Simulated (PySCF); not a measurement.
The multiplicity was assumed; other spin states weren't computed. def2 core potentials replace the inner electrons of W. The geometry has D4h symmetry (within 0.05 Å) and had no frequency check at the DFT level, so a distortion to lower symmetry isn't ruled out.

Delta-SCF ions had no search for a lower state. Excitations are Tamm–Dancoff values on a coarser integration grid. The basis has no diffuse functions, so Rydberg states are missing or too high.

## W2(formamidinate)4 (charge 0, multiplicity 1)

All values below come from TPSSh-D3(BJ)/def2-SVP // PBE-D3(BJ)/def2-SVP (PySCF).

```yaml
HOMO: -2.89 eV
dipole_moment: 0.001 e·Å
LUMO: -0.51 eV
HOMO–LUMO gap: 2.39 eV
S1 excitation (TDA): 1.90 eV
S1 oscillator strength: 0.000
T1 excitation (TDA): 1.85 eV
S1–T1 gap (TDA): 0.06 eV
vertical ionisation energy (Delta-SCF): 4.77 eV
adiabatic ionisation energy (no zero-point term): 4.76 eV
hole reorganisation energy (four-point): 0.027 eV
total_energy: -731.7295 Ha
cost: around 100 core-minutes (rough)
```

```xyz
26

W      0.0012    -0.0027     1.1067
W     -0.0010     0.0026    -1.1067
N      2.1377    -0.0022     1.1531
N      2.1354     0.0033    -1.1573
C      2.8116     0.0013    -0.0028
H      3.9227     0.0029    -0.0039
H      2.7500    -0.0034     1.9754
H      2.7460     0.0060    -1.9808
N      0.0009     2.1337     1.1603
N     -0.0014     2.1392    -1.1501
C     -0.0016     2.8114     0.0067
H     -0.0034     3.9225     0.0093
H      0.0006     2.7432     1.9846
H     -0.0033     2.7525    -1.9716
N     -2.1353    -0.0041     1.1573
N     -2.1376     0.0014    -1.1531
C     -2.8114    -0.0009     0.0028
H     -3.9225    -0.0009     0.0039
H     -2.7458    -0.0059     1.9808
H     -2.7498     0.0035    -1.9753
N      0.0029    -2.1393     1.1501
N      0.0006    -2.1338    -1.1602
C      0.0010    -2.8115    -0.0067
H     -0.0001    -3.9226    -0.0093
H      0.0031    -2.7526     1.9716
H     -0.0008    -2.7433    -1.9846
```
Charge 0, spin multiplicity 1.
